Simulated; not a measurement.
The numbers below are computed, except where a source is named.
Q: Isoelectronic series with 19 electrons, all held in the configuration [Ar] 4s1, which need not be the ground one along the series. Code: a radial shooting solver on a logarithmic mesh with Libxc functionals. Model: Dirac Kohn-Sham, BLYP, spin-unpolarised, spherical densities, point nucleus. Total energies (hartree) and mean radii <r> (bohr):

ion,E (hartree),4s1/2,3p3/2,3p1/2,3s1/2
K,-602.31341,4.924,1.441,1.432,1.268
Ti3+,-851.72159,2.528,1.036,1.030,0.9786
Mn6+,-1147.16174,1.836,0.8184,0.8121,0.7966
Ni9+,-1488.90197,1.461,0.6787,0.6725,0.6720
Ga12+,-1877.35908,1.219,0.5807,0.5743,0.5810
Se15+,-2313.04582,1.047,0.5077,0.5012,0.5116
Rb18+,-2796.56045,0.9187,0.4512,0.4444,0.4567
Zr21+,-3328.58615,0.8183,0.4060,0.3989,0.4121
Tc24+,-3909.89439,0.7376,0.3690,0.3615,0.3752
Pd27+,-4541.35063,0.6710,0.3382,0.3303,0.3441
In30+,-5223.92174,0.6152,0.3120,0.3038,0.3175
Te33+,-5958.68509,0.5676,0.2896,0.2810,0.2944
Cs36+,-6746.8394,0.5265,0.2701,0.2611,0.2742
Ce39+,-7589.7176,0.4906,0.2530,0.2435,0.2564
Pm42+,-8488.8023,0.4589,0.2378,0.2280,0.2405
Gd45+,-9445.7436,0.4308,0.2243,0.2140,0.2262
Ho48+,-10462.3807,0.4056,0.2122,0.2015,0.2133
Yb51+,-11540.7681,0.3828,0.2013,0.1901,0.2016
Ta54+,-12683.2063,0.3622,0.1914,0.1797,0.1908
Os57+,-13892.2795,0.3433,0.1824,0.1701,0.1810
Au60+,-15170.9021,0.3260,0.1741,0.1613,0.1718
At66+,-17950.4585,0.2952,0.1595,0.1456,0.1555

Estimate the row of Pb63+.

A: E (hartree) -16522.3754; 4s1/2 0.3100; 3p3/2 0.1665; 3p1/2 0.1532; 3s1/2 0.1634.

Timing: 23 timed runs behind this took 0.07 to 0.08 s of wall time each (median 0.07 s), on one thread (processor not recorded).
